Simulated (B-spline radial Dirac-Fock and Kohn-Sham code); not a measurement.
**Ionisation of each subshell: Cf⁵⁷⁺**

System: californium as Cf⁵⁷⁺, [Kr] 4d5; nuclear rms radius 5.8435 fm (A = 251).

Method: Dirac-Fock ΔSCF + Breit + QED. Computed with a B-spline atomic structure program. Correlation and solid-state effects are left out. Energies are counted from the vacuum level.

All terms are in eV, carry their sign (relaxation lowers the binding energy) and add up to the binding energy; ⟨r⟩ is the mean radius of the orbital in the initial state.

```
subshell  −ε (Koopmans)  relaxation    Breit  self-energy  vacuum polarisation  binding energy  ⟨r⟩ (bohr)
      1s       139131.9      -73.35  -602.78      -443.83               122.11        138134.1       0.012
      2s        29372.7      -30.19   -79.12       -76.03                20.40         29207.8       0.051
   2p1/2        28471.8      -36.19  -129.38        -9.27                 3.04         28300.1       0.041
   2p3/2        23196.1      -29.16   -66.23        -7.14                -0.57         23093.0       0.052
      3s         9892.4       -8.21   -17.50       -18.32                 4.94          9853.3       0.132
   3p1/2         9489.7       -9.40   -28.27        -2.76                 0.82          9450.1       0.124
   3p3/2         8209.6       -7.28   -14.06        -2.06                -0.18          8186.0       0.142
   3d3/2         7597.8       -9.69   -12.52         1.03                -0.20          7576.4       0.122
   3d5/2         7348.5       -8.87    -8.58         0.42                -0.19          7331.2       0.128
      4s         4549.5       -1.33    -5.67        -5.92                 1.61          4538.2       0.268
   4p1/2         4359.3       -1.49    -8.91        -0.88                 0.28               ?       0.264
   4p3/2         3940.4       -1.14    -4.35        -0.68                -0.06          3934.2       0.291
      4d         3620.4       -1.26    -2.93         0.19                -0.06          3616.3       0.286
```

**Question.** Which binding energy belongs in the row of 4p1/2?

**Answer.** 4348.3 eV, the sum of the terms in that row (to rounding).

For the deepest level, K (1s), the Breit terms make up -0.436 % of the binding energy, QED -0.233 % and orbital relaxation -0.053 %.

Going to the tabulated ground configuration of the next ion removes an electron from N4,5 (4d), computed at 3616.3 eV. NIST lists 3581 ± 6 eV as the ionisation energy of this species (theoretical), -35.35 eV from the computed value. Where a p, d or f shell is open in either ion the computed value averages over both j values and all terms, while the table refers to the lowest levels; that difference holds spin-orbit splitting (largest in heavy or highly charged ions), term energies where several electrons share open shells, and correlation, and it can reach 10 % or more.
